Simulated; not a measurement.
Valence configurations of Sg IV (all share [Rn]). Calculated with a radial shooting solver on a logarithmic mesh with Libxc functionals: scalar-relativistic Kohn-Sham, BLYP, spin-polarised, spherical densities, point nucleus; open shells are filled with parallel spins first (spin-orbit coupling, left out, can overturn this in heavy ions). Energies are relative to 5f14 6d3; eigenvalues in eV for spin up.

valence	E (eV)	moment (Bohr magnetons)	e(5f)	e(6d)	e(7p)	e(7s)
5f14 6d3	0.000	3	-57.455	-29.813	-	-
5f13 6d3 7s1	29.349	5	-65.955	-32.999	-	-32.650
5f14 6d1 7s2	0.136	1	-61.749	-32.111	-	-32.125
5f12 6d3 7s1 7p1	76.302	7	-76.572	-37.678	-23.827	-35.661
5f13 6d4	29.173	5	-63.742	-31.613	-	-
5f11.5 6d3 7s1.5 7p1	97.795	7	-81.087	-39.254	-24.253	-36.416
5f13 6d3 7p1	40.328	5	-67.819	-34.421	-22.704	-
5f12 6d3 7s2	66.593	5	-74.785	-36.047	-	-34.176
5f14 6d2 7s1	-0.680	3	-59.568	-31.131	-	-31.662
5f13 6d1 7s2 7p1	44.105	3	-72.424	-36.903	-23.730	-35.276

NIST lists [Rn] 5f14 6d3 as the ground configuration; this level of theory puts 5f14 6d2 7s1 lower, by 0.680 eV. The energies are those of spherical high-spin densities, not of single terms.

Run times: 10 timed runs behind this took 0.45 to 0.67 s of wall time each (median 0.56 s), on one thread (processor not recorded).
